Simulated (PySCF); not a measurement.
Predicted microwave data (PBE0/def2-SVPD in PySCF (dipole) on a GFN2-xTB geometry, gas phase) for one isomer of C6H6O2:

| Item | Value |
| --- | --- |
| Rotational constants | A = 3830, B = 1836, C = 1241 MHz |
| Dipole components | \|μa\| = 0.00 D, \|μb\| = 2.30 D, \|μc\| = 0.00 D |
| Inertial defect | 0.00 u·Å² |
| κ | -0.54 |

**Question.** Which candidate fits, each taken in the one conformer that was computed?
A. `[OH:1][c:2]1[cH:3][cH:4][cH:5][c:6]([OH:7])[cH:8]1` with H–O1–C2–C3 0°, C5–C6–O7–H 0° (resorcinol)
B. `[CH:1]#[C:2][CH2:3][C:4](=[O:5])[O:6][CH:7]=[CH2:8]` with C2–C3–C4–O5 1°, C3–C4–O6–C7 180°, C4–O6–C7–C8 180°
C. `[CH2:1]=[CH:2][c:3]1[cH:4][cH:5][c:6]([OH:7])[o:8]1` with C1–C2–C3–C4 180°, C5–C6–O7–H 180°

**Answer.** A. It is Oc1cccc(O)c1, an asymmetric top, point group C2v. The candidates at the same level (rigid rotor, commonest isotopes):

```csv
SMILES,A (MHz),B (MHz),C (MHz),μa (D),μb (D),μc (D),Δ (u·Å²),point group,rotor
Oc1cccc(O)c1,3830,1836,1241,0.00,2.30,0.00,0.00,C2v,asymmetric top
C#CCC(=O)OC=C,9024,950.2,864.3,0.80,1.81,0.00,-3.16,Cs,near-prolate asymmetric top
C=Cc1ccc(O)o1,4817,1548,1172,0.08,0.32,0.00,0.00,Cs,asymmetric top
```

`C=Cc1ccc(O)o1` has A 26 % too high; `C#CCC(=O)OC=C` has A 136 % too high. In the right answer the symmetry axis of this C2v structure is b, so μa and μc vanish by symmetry. No structure here is proved a minimum.

Time and hardware: 3 timed runs behind this (TDDFT PBE0/def2-SVPD; inputs of 14 atoms) needed 25 to 36 s of wall time each, on one thread of Arm Neoverse V1 or Arm Neoverse V2 (where recorded). Some hosts were shared, so the times are rough.
